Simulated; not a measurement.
Molecule: sulfur dioxide, SO₂, charge 0, multiplicity 1. 
Geometry from a B3LYP-D3(BJ)/def2-TZVP optimisation:
SMILES: O=[S+][O-]
```xyz
3

S      0.0030    -0.0061     0.3657
O      0.0167     1.2445    -0.3451
O     -0.0228    -1.2322    -0.3863
```
Charge 0, spin multiplicity 1.

Wanted: vertical electron affinity (to the doublet state of charge -1; a negative value means that the extra electron is unbound and the number depends on the basis; each state is the SCF solution reached for its spin; for the singlet the Hartree-Fock reference is unstable and T1 is 0.021), in eV. Cores are frozen in MP2, double hybrids, RPA and coupled cluster. Open shells: UHF or UKS. Spin-orbit coupling is left out. Non-relativistic. Rows without aug- sets lack part of the diffuse shells that anions need, so they hang on the basis. Basis-set limits of correlation are two-point, X^-3; Hartree-Fock from the larger set. The bracket is a focal-point correction in the basis named.

| level | program | vertical electron affinity (eV) |
|---|---|---|
| HF/aug-cc-pV(Q+d)Z | unnamed code | 0.89 |
| r2SCAN/def2-TZVPD | unnamed code | 0.94 |
| BHLYP/def2-TZVPD | unnamed code | 1.17 |
| wB97M-V/def2-TZVPD | unnamed code | 0.88 |
| B2PLYP/def2-TZVPD | unnamed code | 0.81 |
| MP2/aug-cc-pV(D+d)Z | unnamed code | 0.42 |
| RI-MP2/aug-cc-pV(Q+d)Z | unnamed code | 0.63 |

Question: Estimate the value at RI-MP2/CBS(aug-cc-pV(T+d)Z,aug-cc-pV(Q+d)Z)+[CCSD(T)-MP2]/aug-cc-pV(T+d)Z as computed with an electronic-structure code.

Answer: 0.84 eV, so RI-MP2/aug-cc-pV(Q+d)Z differs from it by -0.21 eV.
